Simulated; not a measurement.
Species: the selenium ion Se+. Configuration: [Ar] 3d10 4s2 4p3 (the NIST ground configuration). Method: Dirac Kohn-Sham, BLYP, spin-unpolarised, spherical densities, finite nucleus; open shells fill j = l - 1/2 first; Fermi nuclear charge, rms radius 4.14 fm; computed with a radial shooting solver on a logarithmic mesh with Libxc functionals.

Radial electron density D(r) = 4 pi r^2 rho(r):

```
   r/bohr * D(r) (the largest magnitude, 49.5, reaches the edge; | marks zero)
 0.004334 |     *
 0.005689 |        *
 0.007408 |             *
 0.009723 |                   *
  0.01276 |                           *
  0.01662 |                                   *
  0.02181 |                                          *
  0.02863 |                                              *
  0.03758 |                                             *
  0.04894 |                                        *
  0.06423 |                                     *
  0.08431 |                                         *
   0.1098 |                                                  *
   0.1441 |                                                      *
   0.1891 |                                             *
   0.2483 |                                *
   0.3233 |                             *
   0.4243 |                                   *
    0.557 |                                 *
   0.7253 |                     *
    0.952 |         *
     1.25 |    *
     1.64 |   *
    2.136 |  *
    2.803 |*
     3.68 *
    4.791 *
    6.289 *
```

D(r) has 3 maxima, at r = 0.0310, 0.138, 0.471 bohr, and minima at 0.0648, 0.298 bohr, inside which lie 2.09, 11.02 electrons.

The run behind this took 0.17 s (wall time) on one thread (processor not recorded).
